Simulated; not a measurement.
Program: an electronic-structure code. Geometries: PBE0-D4/def2-TZVP. ΔE: electronic, gas phase. CBS: MP2 limit from def2 TZ/QZ plus the TZ coupled-cluster correction, frozen cores. This one scheme is used for every species. DFT in def2-TZVPP. Elements past krypton have def2 core potentials. For Zr outer-core shells are correlated without core-valence functions, which leaves a few kJ/mol of doubt a bond. Each species was taken in one conformer, which may not be the lowest.

Reaction (redistribution): `[CH3][Zr]([NH2])([OH])[OH]` + `O[Si]Cl` → `[CH3][Zr]([OH])([OH])[OH]` + `N[Si]Cl`

```csv
level,ΔE (kcal/mol)
ωB97X-V,-9.5
PBE0,-9.2
```

Task: What does CCSD(T)/CBS give? (Estimate.)

Result: the program gave: -9.0 kcal/mol. The listed levels differ from it by -0.5, -0.2 kcal/mol.

Largest T1 diagnostic among the species: 0.016.

Leaving LDA and LC-ωPBE aside and taking each functional with its dispersion term where it has one, the values, not all of them listed here, spread over 1.2 kcal/mol, from r2SCAN0-D4 to BLYP-D4. LDA lies −0.7 kcal/mol from PBE without D4. At CCSD(T), def2-SVP lies −3.6 kcal/mol from the extrapolated value and def2-TZVPP +0.5 kcal/mol.

CCSD(T)/CBS has its own doubt, a few kJ/mol and more with outer-core shells, so smaller differences from it don't rank the levels.

Wall times of runs on species here: PBE0-D4/def2-TZVP vibrational analysis (4 runs), 26 s to 2.7 min each. They ran on 2 to 4 threads of AMD EPYC 7R13 or Arm Neoverse V1 (where recorded), plus one NVIDIA H100 GPU for one of the runs. Some shared hosts and GPUs; development build.
